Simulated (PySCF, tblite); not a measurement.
Isomers of C3H11NPSi (doublet state), one GFN2-xTB conformer each. Single-point energies are computed at B3LYP/pcH-1 (PySCF, gas phase, no added dispersion term), electronic only. GFN2-xTB treats the open shell by occupation alone, and not every SCF solution was tested for stability.

```json
{"SMILES": "CCCN[SiH2][PH]", "GFN2-xTB relative energy (kcal/mol)": "0.0"}
{"SMILES": "CCC[N][SiH2]P", "GFN2-xTB relative energy (kcal/mol)": "13.1"}
{"SMILES": "CC[CH]N[SiH2]P", "GFN2-xTB relative energy (kcal/mol)": "14.0"}
{"SMILES": "CCCN[SiH]P", "GFN2-xTB relative energy (kcal/mol)": "5.0"}
```

Conformers: `[CH3:1][CH2:2][CH2:3][NH:4][SiH2:5][PH:6]` (doublet state) with C1–C2–C3–N4 62°, C2–C3–N4–Si5 78°, C3–N4–Si5–P6 -177°, N4–Si5–P6–H -57°; `[CH3:1][CH2:2][CH2:3][N:4][SiH2:5][PH2:6]` (doublet state) with C1–C2–C3–N4 -69°, C2–C3–N4–Si5 151°, C3–N4–Si5–P6 -90°, N4–Si5–P6–H -51° and 42°; `[CH3:1][CH2:2][CH:3][NH:4][SiH2:5][PH2:6]` (doublet state) with C1–C2–C3–N4 82°, C2–C3–N4–Si5 -168°, C3–N4–Si5–P6 177°, N4–Si5–P6–H -110° and 157°; `[CH3:1][CH2:2][CH2:3][NH:4][SiH:5][PH2:6]` (doublet state) with C1–C2–C3–N4 180°, C2–C3–N4–Si5 -81°, C3–N4–Si5–P6 -179°, N4–Si5–P6–H -108° and 159°.

**Question.** What does B3LYP/pcH-1 give for the same structures?

**Answer.** 
```
        SMILES  B3LYP/pcH-1 E (Eh)  B3LYP/pcH-1 (kcal/mol)  GFN2-xTB (kcal/mol)  point group
CCCN[SiH2][PH]          -806.56366                     0.0                  0.0           C1
    CCCN[SiH]P          -806.55529                     5.2                  5.0           C1
CC[CH]N[SiH2]P          -806.54668                    10.7                 14.0           C1
 CCC[N][SiH2]P          -806.52534                    24.0                 13.1           C1
```

Both levels put the same isomer lowest; measured from each level's own lowest isomer, the values differ by up to 10.9 kcal/mol (CCC[N][SiH2]P: 13.1 against 24.0). As drawn, the lowest has an N–H bond, which the highest lacks.

**Question.** What happens when harmonic zero-point energies from GFN2-xTB frequencies are added?

**Answer.** 
```
        SMILES  ZPE (kcal/mol)  electronic (kcal/mol)  with ZPE (kcal/mol)
CCCN[SiH2][PH]            84.1                    0.0                  0.0
    CCCN[SiH]P            84.9                    5.2                  6.0
CC[CH]N[SiH2]P            81.1                   10.7                  7.7
 CCC[N][SiH2]P            81.6                   24.0                 21.6
```

The zero-point energies span 3.8 kcal/mol. The order is unchanged.

**Question.** As an exercise, what shares would exp(−E/RT) give at 2000 K from these electronic energies alone (no entropy, no degeneracies)?

**Answer.** RT = 3.974 kcal/mol: CCCN[SiH2][PH] 74.8 %, CCCN[SiH]P 20.0 %, CC[CH]N[SiH2]P 5.1 %, CCC[N][SiH2]P 0.2 %.

Wall times with 17 atoms in the input: PySCF (4 runs), 63 s to 2.2 min each. They ran on one thread of various AMD EPYC and Arm Neoverse processors. The hosts were shared, so the times are rough.
